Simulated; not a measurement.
Values are calculated unless marked as measured or tabulated.
Mo36+, configuration [He] 2s2 2p2. Code: a radial shooting solver on a logarithmic mesh with Libxc functionals. Model: scalar-relativistic Kohn-Sham, revPBE, spin-polarised, spherical densities, finite nucleus; open shells are filled with parallel spins first (spin-orbit coupling, left out, can overturn this in heavy ions); Fermi nuclear charge, rms radius 4.4091 fm.

Normalised radial functions P(r) = r R(r), r in bohr:

```
   r/bohr * 1s up, o 1s down, + 2p up (the largest magnitude, 4.79, reaches the edge; | marks zero, & curves that meet)
 0.002346 +              &
 0.002582 +               &
 0.002842 +                &
 0.003129 +                  &
 0.003417 +                   &
 0.003761 +                     &
  0.00414 +                       &
 0.004557 |+                       &
 0.005016 |+                         &
 0.005521 |+                           &
 0.006078 |+                             &
  0.00669 |+                                &
 0.007364 |+                                  &
 0.008106 | +                                   &
 0.008923 | +                                     &
 0.009822 | +                                       &
  0.01081 |  +                                         &
   0.0119 |  +                                           &
   0.0131 |  +                                             &
  0.01442 |   +                                             &
  0.01587 |    +                                              &
  0.01747 |     +                                              &
  0.01923 |     +                                               &
  0.02117 |      +                                               &
   0.0233 |        +                                             &
  0.02545 |         +                                            &
  0.02801 |          +                                          &
  0.03083 |            +                                      &
  0.03394 |             +                                    &
  0.03736 |               +                               &
  0.04113 |                 +                          &
  0.04527 |                   +                     &
  0.04983 |                     +               &
  0.05485 |                       +         &
  0.06038 |                         +  &
  0.06646 |                        &  +
  0.07316 |                    &       +
  0.08053 |                &             +
  0.08864 |            &                 +
  0.09758 |         &                     +
   0.1074 |      &                        +
   0.1182 |    &                         +
   0.1301 |  &                         +
   0.1433 | &                        +
   0.1577 |&                       +
   0.1736 |&                    +
   0.1895 &                  +
   0.2086 &               +
   0.2297 &            +
   0.2528 &         +
   0.2783 &      +
   0.3063 &    +
   0.3372 &  +
   0.3712 & +
   0.4086 &+
   0.4497 &+
    0.495 &
```

1s up: eigenvalue -22611 eV, 0 radial nodes, <r> = 0.0351 bohr, 90 % of the charge inside 0.0628 bohr. 1s down: eigenvalue -22591 eV, 0 radial nodes, <r> = 0.0350 bohr, 90 % of the charge inside 0.0627 bohr. 2p up: eigenvalue -4947.3 eV, 0 radial nodes, <r> = 0.125 bohr, 90 % of the charge inside 0.202 bohr.

Run time: the run behind this needed 0.07 s of wall time on one thread (processor not recorded).
